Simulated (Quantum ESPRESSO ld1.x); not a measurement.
Task: Spin polarisation of the 5f9 shell in neutral berkelium. Start: [Rn] 5f(up 4.5, down 4.5) 7s2; electrons of 5f are moved from spin down to spin up, other shells keep equal spins. Method: scalar-relativistic Kohn-Sham, LDA (Slater exchange, Perdew-Wang correlation), spin-polarised, spherical densities, point nucleus; computed with ld1.x of Quantum ESPRESSO 7.5. Estimate the energy gained and the exchange splitting at a moment of 5 Bohr magnetons.

Result: At moment 5 the spin-polarisation energy is -3.160 eV and the 5f exchange splitting 2.526 eV, that is 0.505 eV per Bohr magneton; E = -I m^2/4 would give I = 0.506 eV.

Of two timed runs behind this, the shorter needed 1.1 s of wall time and the longer 1.2 s, on one thread of Intel Xeon at 2.6 GHz. The hosts were shared, so the times are rough.
